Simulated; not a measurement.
The numbers below are computed, except where a source is named.
Question: Cf2+, 96 electrons, occupied as [Rn] 5f10. Code: a radial shooting solver on a logarithmic mesh with Libxc functionals. Model: non-relativistic Kohn-Sham, BP86, spin-polarised, spherical densities, point nucleus; open shells are filled with parallel spins first (spin-orbit coupling, left out, can overturn this in heavy ions); relativity is left out, which matters for an element this heavy. Some entries of the table are withheld. Estimate them.

| orbital | occ. | eigenvalue (eV) | <r> (bohr) |
|---|---|---|---|
| 1s down | 1 | -114567.6 | 0.01542 |
| 1s up | 1 | -114567.6 | 0.01542 |
| 2s up | 1 | -20133.97 | 0.06439 |
| 2s down | 1 | -20133.91 | 0.06439 |
| 2p up | 3 | -19523.28 | 0.05426 |
| 2p down | 3 | -19523.25 | 0.05426 |
| 3s up | 1 | -5185.164 | 0.1595 |
| 3s down | 1 | -5184.439 | 0.1595 |
| 3p up | 3 | -4881.988 | 0.1510 |
| 3p down | 3 | -4881.321 | 0.1510 |
| 3d up | 5 | -4315.086 | 0.1305 |
| 3d down | 5 | -4314.594 | 0.1305 |
| 4s up | 1 | -1356.401 | 0.3366 |
| 4s down | 1 | -1356.134 | 0.3365 |
| 4p up | 3 | -1213.208 | 0.3349 |
| 4p down | 3 | -1212.921 | 0.3348 |
| 4d up | 5 | -945.2546 | 0.3287 |
| 4d down | 5 | -944.9092 | 0.3287 |
| 4f up | 7 | -571.4906 | 0.3110 |
| 4f down | 7 | -570.9391 | 0.3110 |
| 5s up | 1 | -304.4752 | 0.6834 |
| 5s down | 1 | -302.1896 | 0.6826 |
| 5p up | 3 | -246.7962 | 0.7086 |
| 5p down | 3 | -244.4303 | 0.7077 |
| 5d up | 5 | -144.7318 | 0.7764 |
| 5d down | 5 | -142.2283 | 0.7756 |
| 6s up | 1 | -51.3230 | 1.552 |
| 6s down | 1 | -49.8651 | 1.567 |
| 6p up | 3 | -35.5918 | 1.747 |
| 6p down | 3 | -34.4621 | 1.770 |
| 5f up | 7 | -25.9742 | 1.075 |
| 5f down | 3 | -23.6179 | 1.092 |
| 6d up | 0 | (1) | 2.534 |
| 6d down | 0 | (2) | 2.592 |
| 7s up | 0 | (3) | (4) |
| 7s down | 0 | (5) | (6) |

Answer: 
(1) 6d up eigenvalue (eV): -14.0427
(2) 6d down eigenvalue (eV): -13.5964
(3) 7s up eigenvalue (eV): -12.4189
(4) 7s up <r> (bohr): 3.835
(5) 7s down eigenvalue (eV): -12.2508
(6) 7s down <r> (bohr): 3.876

The run behind this took 0.29 s of wall time on one thread (processor not recorded).
